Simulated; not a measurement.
Species: Pb V. Configuration: [Kr] 4d10 4f14 5s2 5p5 5d10 6s1 (not the ground configuration).

Calculated with a radial shooting solver on a logarithmic mesh with Libxc functionals: Dirac Kohn-Sham, revPBE, spin-unpolarised, spherical densities, finite nucleus; open shells are shared between the two j in proportion to 2j + 1; Fermi nuclear charge, rms radius 5.5012 fm.

Energy parts (eV):
| part | energy |
|---|---|
| total | -569167.78 |
| kinetic | 661830.96 |
| electron-nucleus | -1436211.19 |
| Hartree | 215795.47 |
| exchange-correlation | -10583.02 |

Orbitals (lengths in bohr, moments of r in powers of bohr; r(90%) holds 90 % of the orbital's charge):
1s1/2: occ. 2; eigenvalue (eV) -87970.38; r(90%) 0.0294; small-component weight 9.78e-02
2s1/2: occ. 2; eigenvalue (eV) -15762.90; r(90%) 0.105; small-component weight 2.26e-02
2p1/2: occ. 2; eigenvalue (eV) -15145.72; r(90%) 0.0918; small-component weight 2.27e-02
2p3/2: occ. 4; eigenvalue (eV) -12956.44; r(90%) 0.104; small-component weight 1.99e-02
3s1/2: occ. 2; eigenvalue (eV) -3821.119; r(90%) 0.256; small-component weight 7.59e-03
3p1/2: occ. 2; eigenvalue (eV) -3541.120; r(90%) 0.248; small-component weight 7.54e-03
3p3/2: occ. 4; eigenvalue (eV) -3052.650; r(90%) 0.270; small-component weight 6.75e-03
3d3/2: occ. 4; eigenvalue (eV) -2590.168; r(90%) 0.244; small-component weight 6.64e-03
3d5/2: occ. 6; eigenvalue (eV) -2486.202; r(90%) 0.251; small-component weight 6.42e-03
4s1/2: occ. 2; eigenvalue (eV) -903.2256; r(90%) 0.551; small-component weight 2.61e-03
4p1/2: occ. 2; eigenvalue (eV) -781.7376; r(90%) 0.559; small-component weight 2.52e-03
4p3/2: occ. 4; eigenvalue (eV) -662.1577; r(90%) 0.608; small-component weight 2.21e-03
4d3/2: occ. 4; eigenvalue (eV) -463.7074; r(90%) 0.632; small-component weight 2.01e-03
4d5/2: occ. 6; eigenvalue (eV) -441.3734; r(90%) 0.648; small-component weight 1.93e-03
4f5/2: occ. 6; eigenvalue (eV) -184.4673; r(90%) 0.714; small-component weight 1.57e-03
4f7/2: occ. 8; eigenvalue (eV) -179.4229; r(90%) 0.724; small-component weight 1.54e-03
5s1/2: occ. 2; eigenvalue (eV) -191.3538; r(90%) 1.21; small-component weight 7.10e-04
5p1/2: occ. 1.66667; eigenvalue (eV) -149.5821; r(90%) 1.30; small-component weight 6.26e-04
5p3/2: occ. 3.33333; eigenvalue (eV) -126.7537; r(90%) 1.43; small-component weight 5.32e-04
5d3/2: occ. 4; eigenvalue (eV) -67.9328; r(90%) 1.80; small-component weight 3.58e-04
5d5/2: occ. 6; eigenvalue (eV) -65.0419; r(90%) 1.85; small-component weight 3.39e-04
5f5/2: occ. 0; eigenvalue (eV) -19.6159; r(90%) 4.27; small-component weight 6.40e-05
5f7/2: occ. 0; eigenvalue (eV) -19.5248; r(90%) 4.30; small-component weight 6.26e-05
6s1/2: occ. 1; eigenvalue (eV) -49.9306; r(90%) 2.82; small-component weight 1.49e-04
6p1/2: occ. 0; eigenvalue (eV) -39.4491; r(90%) 3.22; small-component weight 1.16e-04
6p3/2: occ. 0; eigenvalue (eV) -35.9805; r(90%) 3.48; small-component weight 1.01e-04
6d3/2: occ. 0; eigenvalue (eV) -23.1827; r(90%) 4.60; small-component weight 6.20e-05
6d5/2: occ. 0; eigenvalue (eV) -22.7792; r(90%) 4.68; small-component weight 6.07e-05
7s1/2: occ. 0; eigenvalue (eV) -22.3580; r(90%) 5.44; small-component weight 5.18e-05

The highest occupied level is 6s1/2 at -49.931 eV. The density falls to 0.001 e/bohr^3 at r = 3.24 bohr. Summed over all electrons, <r^2> = 36.26 bohr^2, which gives a Langevin (diamagnetic) susceptibility term of -28.7 x 10^-6 cm^3/mol.

Run time: the calculation behind this took 0.17 s of wall time on one thread (processor not recorded).
